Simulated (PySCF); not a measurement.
Geometry (Å), atoms numbered from 1 in this order:
```xyz
12

O     3.890   -0.184   -1.152
C     2.938   -0.247   -0.497
C     1.839   -0.317    0.255
Cl    2.097   -0.778    1.911
C     0.514   -0.024   -0.256
C    -0.625   -0.065    0.462
Si   -2.290    0.335   -0.264
H     0.490    0.250   -1.318
H    -0.546   -0.344    1.520
H    -2.113    0.684   -1.708
H    -3.227   -0.828   -0.155
H    -2.928    1.490    0.442
```

Geometry: PBE0-D3(BJ)/def2-SVP; GIAO absolute shieldings from PySCF 2.14.0 with density-fitted response routines, gas phase, non-relativistic, averaged over equivalent atoms.

At wB97X-D/pcSseg-1 (158 basis functions, 14 s wall time on 1 thread of an Intel Xeon 6975P-C, shared host):
| atoms | σ (ppm) |
| --- | --- |
| O1 | -129.0 |
| C2 | -35.5 |
| C5 | 42.4 |
| C6 | 64.4 |
| C3 | 118.2 |
| Cl4 | 912.6 |
| Si7 | 418.0 |
| H8 | 24.81 |
| H9 | 25.47 |
| H10/H11/H12 | 27.10 |

**Question.** What do these become at PBE0/cc-pVTZ?

**Answer.** 
```
      atoms  σ at PBE0/cc-pVTZ  change
         O1             -105.5   +23.5
         C2              -28.6    +6.9
         C5               48.5    +6.1
         C6               70.5    +6.1
         C3              119.8    +1.6
        Cl4              903.7    -8.9
        Si7              419.5    +1.5
         H8              24.46   -0.35
         H9              25.40   -0.07
H10/H11/H12              26.96   -0.14
```

The largest change is at O1 (carbonyl oxygen). Cost: 288 basis functions, 36 s wall time on 1 thread of an Intel Xeon 6975P-C, shared host. The order of the carbon signals is the same at both levels.

Carbons that carry Cl, above all several Cl atoms, come out too deshielded, partly because spin–orbit coupling is missing.
